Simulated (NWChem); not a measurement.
AlNH₄Cl₂; SMILES of its parts N.[Cl][AlH][Cl]

```xyz
8

Al    -0.1244     0.6066     0.0000
H     -0.4091     2.1590     0.0000
Cl     0.6288    -0.2590     1.8164
Cl     0.6288    -0.2590    -1.8164
N     -1.9867    -0.2491     0.0000
H     -2.5258     0.0140     0.8273
H     -2.5258     0.0140    -0.8273
H     -1.9007    -1.2678     0.0000
```
Atoms are numbered in this order, from 1.

Level: B3LYP/6-31G* (spherical d) (NWChem), optimised geometry, unscaled harmonic frequencies. 

Problem. List the harmonic frequencies with IR intensities, and the thermochemistry.

Solution. 
| frequency (cm⁻¹) | IR intensity (km/mol) |
|---|---|
| 58 | 0.0 |
| 131 | 5.7 |
| 139 | 10.8 |
| 181 | 6.8 |
| 428 | 15.8 |
| 453 | 23.0 |
| 514 | 73.4 |
| 556 | 136.1 |
| 613 | 54.6 |
| 741 | 289.0 |
| 749 | 132.6 |
| 1337 | 216.0 |
| 1688 | 34.5 |
| 1693 | 31.2 |
| 1971 | 196.7 |
| 3439 | 21.9 |
| 3554 | 47.1 |
| 3558 | 38.6 |

```yaml
zero_point_energy: 31.2 kcal/mol
thermal correction to the enthalpy at 298.15 K (with zero-point energy): 36.1 kcal/mol
heat capacity Cv: 21.5 cal/(mol K)
entropy at 298.15 K and 1 atm (symmetry number 1): 84.1 cal/(mol K)
dipole_moment: 6.64 D
```

Rigid rotor and harmonic oscillator; modes under 100 cm⁻¹ make the entropy uncertain.
